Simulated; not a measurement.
Ti(C5H4Me)H3 (C₆H₁₀Ti), relaxed as a singlet with RKS PBE-D4/def2-SVP, starting from the GFN2-xTB geometry. Force threshold 0.02 eV/Å.

Start:

```
atom    x (Å)    y (Å)    z (Å)
 Ti1   0.9690   1.3034  -0.2139
  C2  -0.7489  -0.3525  -0.0423
  C3  -2.1988  -0.1751  -0.3934
  C4   0.2516  -0.8847  -0.8890
  C5   1.4365  -1.0388  -0.1343
  C6   1.1659  -0.6255   1.1888
  C7  -0.1818  -0.2073   1.2473
  H8  -2.6538   0.6062   0.2155
  H9  -2.7402  -1.1072  -0.2116
 H10  -2.3155   0.0858  -1.4453
 H11   0.0939  -1.2446  -1.9003
 H12   2.3404  -1.5366  -0.4691
 H13   1.8280  -0.7509   2.0389
 H14  -0.7299   0.0382   2.1508
 H15   0.1099   2.5095   0.5294
 H16   0.8361   1.6980  -1.8174
 H17   2.5376   1.6821   0.1459
```

```
         step  energy (eV)  largest force component (eV/Å)  SCF passes
            1  -29476.9533                           0.837          31
            2  -29477.3239                           0.408          29
            3  -29477.4012                           0.425          22
            4  -29477.4149                           0.078          22
 5 (rejected)  -29477.4126                           0.249          21
            6  -29477.4178                           0.037          22
            7  -29477.4183                           0.023          22
            8  -29477.4188                           0.004          21
            9  -29477.4191                           0.017          21
10 (rejected)  -29477.4190                           0.024          23
           11  -29477.4192                           0.009          24
```

Force components are those of the run's own axes.

End:

| atom | x (Å) | y (Å) | z (Å) |
| --- | --- | --- | --- |
| Ti1 | 0.9026 | 1.2275 | -0.2020 |
| C2 | -0.7534 | -0.4190 | -0.0259 |
| C3 | -2.1582 | -0.0955 | -0.4317 |
| C4 | 0.2786 | -0.9220 | -0.8803 |
| C5 | 1.4767 | -1.0303 | -0.1149 |
| C6 | 1.1925 | -0.6020 | 1.2136 |
| C7 | -0.1823 | -0.2284 | 1.2722 |
| H8 | -2.5863 | 0.7053 | 0.2021 |
| H9 | -2.8108 | -0.9891 | -0.3291 |
| H10 | -2.2068 | 0.2310 | -1.4893 |
| H11 | 0.1616 | -1.1661 | -1.9422 |
| H12 | 2.4604 | -1.3379 | -0.4901 |
| H13 | 1.9207 | -0.5270 | 2.0303 |
| H14 | -0.7152 | 0.1543 | 2.1500 |
| H15 | -0.0818 | 2.2268 | 0.7974 |
| H16 | 0.5165 | 1.3545 | -1.8757 |
| H17 | 2.5852 | 1.4181 | 0.1157 |

By distances, no bond broke or formed. The bond that changes most is Ti1–H17, from 1.65 to 1.72 Å (atoms count from 1).

The force fell under the threshold at step 8, but the optimiser went on. No frequencies were taken in this run, so the end may be a saddle point.

Hardware: 4 threads of Arm Neoverse N1 on a shared host. Wall time 38 s.
